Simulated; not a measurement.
Exchange energies: the exact (Fock) value of the Kohn-Sham orbitals and density-functional approximations, as 100 (|E| - |E exact|)/|E exact|, negative where the magnitude is too small. Species: Sb [Kr] 4d10 5s2 5p3; Mn+ [Ar] 3d5 4s1; Fr+ [Rn]. Method: non-relativistic Kohn-Sham, exchange-only B88, spin-polarised, spherical densities, point nucleus; computed with a radial shooting solver on a logarithmic mesh with Libxc functionals. Every spin shell is full or empty, so the densities are truly spherical. Functionals are evaluated on that one density, not self-consistently.

| functional | Sb | Mn+ | Fr+ |
|---|---|---|---|
| exact (hartree) | -163.713 | -50.7540 | -394.214 |
| LDA | -4.82 | -6.43 | -3.71 |
| B88 | +0.02 | +0.23 | +0.02 |
| PBE | -0.43 | -0.28 | -0.38 |
| PW86 | -0.20 | +0.47 | -0.46 |
| OPTX | +1.24 | +0.63 | +1.94 |
| B86b | -0.01 | +0.27 | -0.05 |
| G96 | +0.34 | +0.42 | +0.43 |
| EV93 | -0.32 | +0.66 | -0.58 |
| TPSS | -0.30 | +0.25 | -0.49 |
| revTPSS | -0.93 | -0.48 | -0.94 |
| SCAN | +0.17 | +0.42 | +0.01 |
| r2SCAN | -0.11 | +0.14 | -0.23 |
| MS2 | -0.59 | -0.03 | -0.71 |
| TASK | -2.23 | -2.64 | -1.79 |
| MVS | +0.07 | +0.04 | +0.03 |

Cost: 3 timed runs behind this needed 0.19 to 0.34 s of wall time each, on one thread (processor not recorded).
